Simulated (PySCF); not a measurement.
A series of related molecules.

All values: PBE0/pcSseg-1 (PySCF) at GFN2-xTB geometries, gas phase, one conformer each.

Task: Rank by LUMO energy, highest first.
A. `CP1(CC=CC1)=S`
B. `CC1=C([SiH3])C[P@](C)(=S)C1`
C. `COC1=CC[P@@](C)(=S)C1`
D. `C1(C)C[P@@](CC=1C=C)(=S)C`
E. `CC1=C(F)C[P@](C)(=S)C1`
F. `CCC1=CC[P@@](C)(=S)C1`

Result: C (0.38 eV), E (0.10 eV), F (-0.05 eV), A (-0.17 eV), B (-0.66 eV), D (-1.09 eV).

All values together:

| SMILES | change | formula | μ (D) | HOMO (eV) | LUMO (eV) | lowest IAO charge (e) | highest IAO charge (e) | lowest Hirshfeld charge (e) | highest Hirshfeld charge (e) |
| --- | --- | --- | --- | --- | --- | --- | --- | --- | --- |
| CC1=CC[P@](C)(=S)C1 | parent | C6H11PS | 5.08 | -6.34 | 0.00 | -0.653 (C) | +1.087 (P) | -0.351 (S) | +0.352 (P) |
| CCC1=CC[P@@](C)(=S)C1 | CH3 replaced by C2H5 | C7H13PS | 5.19 | -6.33 | -0.05 | -0.653 (C) | +1.087 (P) | -0.351 (S) | +0.352 (P) |
| C=CC1=C(C)C[P@](C)(=S)C1 | H replaced by vinyl | C8H13PS | 5.09 | -6.35 | -1.09 | -0.653 (C) | +1.094 (P) | -0.350 (S) | +0.351 (P) |
| CC1=C(F)C[P@](C)(=S)C1 | H replaced by F | C6H10FPS | 3.87 | -6.57 | 0.10 | -0.653 (C) | +1.092 (P) | -0.338 (S) | +0.355 (P) |
| COC1=CC[P@@](C)(=S)C1 | CH3 replaced by OCH3 | C6H11OPS | 5.71 | -6.37 | 0.38 | -0.653 (C) | +1.091 (P) | -0.347 (S) | +0.354 (P) |
| CC1=C([SiH3])C[P@](C)(=S)C1 | H replaced by SiH3 | C6H13PSSi | 4.80 | -6.34 | -0.66 | -0.653 (C) | +1.088 (P) | -0.350 (S) | +0.351 (P) |
| COC1=C(C)C[P@@](C)(=S)C1 | H replaced by OCH3 | C7H13OPS | 4.42 | -6.37 | 0.40 | -0.653 (C) | +1.099 (P) | -0.349 (S) | +0.353 (P) |
| CP1(=S)CC=CC1 | CH3 replaced by H | C5H9PS | 4.75 | -6.39 | -0.17 | -0.653 (C) | +1.082 (P) | -0.348 (S) | +0.354 (P) |
| C[P@@]1(=S)CC=C(F)C1 | CH3 replaced by F | C5H8FPS | 3.45 | -6.64 | -0.11 | -0.653 (C) | +1.088 (P) | -0.334 (S) | +0.357 (P) |

Conformers: `[CH3:1][C:2]1=[CH:3][CH2:4][P@:5]([CH3:6])(=[S:7])[CH2:8]1` with C2–C3–C4–P5 -17°, C3–C4–P5–C6 -83°, C4–P5–C8–C2 -22°, C1–C2–C8–P5 -164°; `[CH3:1][CH2:2][C:3]1=[CH:4][CH2:5][P@@:6]([CH3:7])(=[S:8])[CH2:9]1` with C1–C2–C3–C4 101°, C3–C4–C5–P6 18°, C4–C5–P6–C7 82°, C5–P6–C9–C3 23°, C2–C3–C9–P6 161°; `[CH2:1]=[CH:2][C:3]1=[C:4]([CH3:5])[CH2:6][P@:7]([CH3:8])(=[S:9])[CH2:10]1` with C1–C2–C3–C4 170°, C3–C4–C6–P7 -19°, C4–C6–P7–C8 -81°, C6–P7–C10–C3 -24°, C2–C3–C10–P7 -163°; `[CH3:1][C:2]1=[C:3]([F:4])[CH2:5][P@:6]([CH3:7])(=[S:8])[CH2:9]1` with C2–C3–C5–P6 -16°, C3–C5–P6–C7 -84°, C5–P6–C9–C2 -22°, C1–C2–C9–P6 -164°; `[CH3:1][O:2][C:3]1=[CH:4][CH2:5][P@@:6]([CH3:7])(=[S:8])[CH2:9]1` with C1–O2–C3–C4 -2°, C3–C4–C5–P6 18°, C4–C5–P6–C7 82°, C5–P6–C9–C3 22°, O2–C3–C9–P6 163°; `[CH3:1][C:2]1=[C:3]([SiH3:4])[CH2:5][P@:6]([CH3:7])(=[S:8])[CH2:9]1` with C2–C3–C5–P6 -19°, C3–C5–P6–C7 -80°, C5–P6–C9–C2 -24°, C1–C2–C9–P6 -162°; `[CH3:1][O:2][C:3]1=[C:4]([CH3:5])[CH2:6][P@@:7]([CH3:8])(=[S:9])[CH2:10]1` with C1–O2–C3–C4 -159°, C3–C4–C6–P7 18°, C4–C6–P7–C8 81°, C6–P7–C10–C3 23°, O2–C3–C10–P7 161°; `[CH3:1][P:2]1(=[S:3])[CH2:4][CH:5]=[CH:6][CH2:7]1` with C1–P2–C4–C5 85°, P2–C4–C5–C6 16°, C5–C6–C7–P2 -16°, C1–P2–C7–C6 -85°; `[CH3:1][P@@:2]1(=[S:3])[CH2:4][CH:5]=[C:6]([F:7])[CH2:8]1` with C1–P2–C4–C5 84°, P2–C4–C5–C6 16°, C5–C6–C8–P2 -15°, C1–P2–C8–C6 -86°.

Task: Give the shifts from the parent, `CC1=CC[P@](C)(=S)C1`.

Result: 
| SMILES | change in μ (D) | change in HOMO (eV) | change in LUMO (eV) |
| --- | --- | --- | --- |
| CCC1=CC[P@@](C)(=S)C1 | +0.11 | +0.01 | -0.05 |
| C=CC1=C(C)C[P@](C)(=S)C1 | +0.01 | -0.01 | -1.09 |
| CC1=C(F)C[P@](C)(=S)C1 | -1.21 | -0.23 | +0.10 |
| COC1=CC[P@@](C)(=S)C1 | +0.63 | -0.03 | +0.38 |
| CC1=C([SiH3])C[P@](C)(=S)C1 | -0.28 | 0.00 | -0.66 |
| COC1=C(C)C[P@@](C)(=S)C1 | -0.66 | -0.03 | +0.40 |
| CP1(=S)CC=CC1 | -0.33 | -0.05 | -0.17 |
| C[P@@]1(=S)CC=C(F)C1 | -1.63 | -0.30 | -0.11 |

Timing: 9 timed runs behind this (PBE0/pcSseg-1 NMR shielding; inputs of 16 to 23 atoms) needed 25 s to 2.9 min of wall time each (median 64 s), on one thread of Arm Neoverse V1 (where recorded). Some hosts were shared with other jobs.
